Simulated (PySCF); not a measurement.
Species: C4H14AsB.
SMILES: `[BH2-](C(C)(C)C)[AsH3+]`

Torsions of this conformer, `[CH3:1][C:2]([CH3:3])([CH3:4])[BH2-:5][AsH3+:6]`: C1–C2–B5–As6 -62°.

The closed-shell ground state was solved at several levels (PySCF, density fitting, gas phase). Isolated species at its PBE0-D3(BJ)/def2-SVP geometry, gas phase. The calculation is non-relativistic and has no spin–orbit coupling, an omission that weighs most on arsenic.

| level | basis functions | total energy (Eh) | HOMO (eV) | LUMO (eV) | gap (eV) | dipole (D) |
| --- | --- | --- | --- | --- | --- | --- |
| PBE0/6-31G | 100 | -2420.6178 | -7.23 | 0.56 | 7.79 | 3.67 |
| B3LYP/pcSseg-1 | 196 | -2421.3526 | -7.32 | -0.16 | 7.16 | 3.51 |
| HF/pcSseg-1 | 196 | -2418.1697 | -10.56 | 3.22 | 13.78 | 3.75 |
| CAM-B3LYP/pcSseg-1 | 196 | -2421.2960 | -8.86 | 1.04 | 9.90 | 3.66 |
| PBE0/pcSseg-0 | 98 | -2418.0712 | -7.54 | 0.27 | 7.81 | 3.97 |
| OPBE/pcSseg-1 | 196 | -2421.8567 | -6.19 | -0.57 | 5.62 | 3.45 |
| PBE0/aug-cc-pVDZ | 277 | -2421.0269 | -7.46 | -0.61 | 6.85 | 3.48 |
| BHandHLYP/pcSseg-1 | 196 | -2421.1369 | -8.71 | 0.95 | 9.66 | 3.64 |
| BP86/pcSseg-1 | 196 | -2421.5683 | -6.35 | -0.80 | 5.55 | 3.40 |
| PBE/pcSseg-1 | 196 | -2420.6774 | -6.25 | -0.72 | 5.53 | 3.43 |

**Question.** What might LDA/pcSseg-1 (196 basis functions) give for the same quantities?

**Answer.** Total energy -2416.2019 Eh, HOMO -6.33 eV, LUMO -0.92 eV, gap 5.41 eV, dipole 3.52 D.

**Question.** Over all these levels, which gives the widest orbital gap and which the narrowest?

**Answer.** HF/pcSseg-1 (Hartree–Fock, all exact exchange) has the widest, 13.78 eV, and LDA/pcSseg-1 (LDA) the narrowest, 5.41 eV. The two share the basis. From the narrowest to the widest the HOMO moves by -4.23 eV and the LUMO by +4.14 eV.

**Question.** How much does the basis alone move the frontier levels among the 3 PBE0 rows?

**Answer.** The HOMO by 0.31 eV and the LUMO by 1.17 eV. By rising basis size (HOMO, LUMO in eV): pcSseg-0 -7.54, 0.27; 6-31G -7.23, 0.56; aug-cc-pVDZ -7.46, -0.61.

**Question.** In the pcSseg-1 basis, how does the gap go with the fixed share of exact exchange?

**Answer.** LDA (0 %) 5.41 eV; PBE (0 %) 5.53 eV; BP86 (0 %) 5.55 eV; OPBE (0 %) 5.62 eV; B3LYP (20 %) 7.16 eV; BHandHLYP (50 %) 9.66 eV; HF (100 %) 13.78 eV. Each rise in the share widens the gap here.

**Question.** How far do the dipole and the HOMO energy spread over the levels?

**Answer.** The dipole runs from 3.40 to 3.97 D (mean 3.59 D) and the HOMO from -10.56 to -6.19 eV.

Time and hardware: 11 timed runs behind this (inputs of 20 atoms) took 11 to 53 s of wall time each (median 46 s), on one thread (processor not recorded). For example: PBE0/pcSseg-0 NMR shielding, 11 s; HF/pcSseg-1 NMR shielding, 17 s; LDA/pcSseg-1 NMR shielding, 35 s; BHandHLYP/pcSseg-1 NMR shielding, 48 s; PBE0/aug-cc-pVDZ NMR shielding, 51 s; CAM-B3LYP/pcSseg-1 NMR shielding, 53 s. Each time covers all that its run computed.
